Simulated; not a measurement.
Reaction (substitution at a C–Br bond): `BC([SiH3])Br` + `[SiH3]S` → `BC([SiH3])S[SiH3]` + HBr

Program: an electronic-structure code. Geometries: PBE0-D4/def2-TZVP. ΔE: electronic, gas phase. CCSD(T)/CBS adds triple-zeta CCSD(T) − MP2 to the extrapolated MP2 energy (def2 sets, frozen cores). DFT in def2-TZVPP. For Br outer-core shells are correlated without core-valence functions, which leaves a few kJ/mol of doubt a bond. Scalar relativity is left out up to krypton. One conformer a species, not always the lowest.

`BC([SiH3])Br`:

Z-matrix (Å, degrees):
```
C
Si 1 1.909
Br 1 1.953 2 105.4
B 1 1.529 2 106.7 3 -124.4
H 1 1.092 2 105.2 3 113.2
H 2 1.482 1 109.5 3 65.0
H 2 1.481 1 107.7 3 -55.2
H 2 1.487 1 109.5 3 -174.6
H 4 1.193 1 122.0 2 96.5
H 4 1.198 1 117.5 2 -78.6
```

`[SiH3]S`:

Z-matrix (Å, degrees):
```
Si
S 1 2.137
H 1 1.485 2 111.6
H 1 1.485 2 111.6 3 -122.0
H 1 1.482 2 104.8 3 119.0
H 2 1.344 1 94.7 3 60.9
```

`BC([SiH3])S[SiH3]`:

Z-matrix (Å, degrees):
```
C
Si 1 1.917
S 1 1.825 2 107.3
B 1 1.530 2 101.1 3 -120.8
H 1 1.094 2 105.8 3 120.3
H 2 1.483 1 109.3 3 67.2
H 2 1.487 1 110.8 3 -171.9
H 2 1.482 1 107.8 3 -52.2
Si 3 2.129 1 101.6 2 84.6
H 4 1.197 1 118.7 2 -79.0
H 4 1.195 1 121.1 2 95.6
H 9 1.486 3 113.4 1 -67.5
H 9 1.483 3 105.1 1 172.3
H 9 1.488 3 109.7 1 53.4
```

HBr:

Z-matrix (Å, degrees):
```
Br
H 1 1.420
```

Q: Is it downhill or uphill in electronic energy at CCSD(T)/CBS, and by how much? (Best estimate.)

A: Computed: Downhill: ΔE = -3.6 kJ/mol.

Q: What do these levels give: PBE-D4, r2SCAN-D4, ωB97X-V, SCS-MP2/def2-TZVPP, CCSD(T)/def2-TZVPP, HF/CBS(def2)? (Best estimate.)

A: The calculation gave: PBE-D4 -8.6, r2SCAN-D4 -4.7, ωB97X-V -2.6, SCS-MP2/def2-TZVPP 0.3, CCSD(T)/def2-TZVPP -1.9, HF/CBS(def2) 12.0 kJ/mol.

Largest T1 diagnostic among the species: 0.013.

The D4 term adds −10.7 kJ/mol with B3LYP and −6.3 kJ/mol with PBE0; it sums over pairs of atoms, weighted by their polarisabilities, and B3LYP, whose exchange is more repulsive, gets the larger term. In def2-TZVPP, CCSD(T) changes the Hartree–Fock value by −14.5 kJ/mol (the triples alone add −2.9 kJ/mol) and MP2 changes it by −16.6 kJ/mol.

B3LYP here is the variant with VWN-RPA as its local correlation; programs differ in this.

Wall times of runs on species here (2 to 14 atoms): PBE-D4/def2-TZVPP single point (4 runs), 0.55 to 4.5 s each on 2 to 4 threads; PBE0-D4/def2-TZVPP single point (4 runs), 0.5 to 6.5 s each on 2 to 4 threads; r2SCAN-D4/def2-TZVPP single point (4 runs), 1.1 to 9 s each on 2 to 4 threads; PBE0-D4/def2-TZVP vibrational analysis (2 runs), 3.5 to 28 s each on 2 threads; PBE0-D4/def2-TZVP relaxation (4 runs), 2.5 to 84 s each on 2 to 4 threads; CCSD(T)/def2-TZVPP single point (4 runs), 0.89 s to 17 min each on 2 to 4 threads. They ran on AMD EPYC 7R13 or Arm Neoverse V1 (where recorded). Some hosts were shared, so the times are rough. The program was a development build.
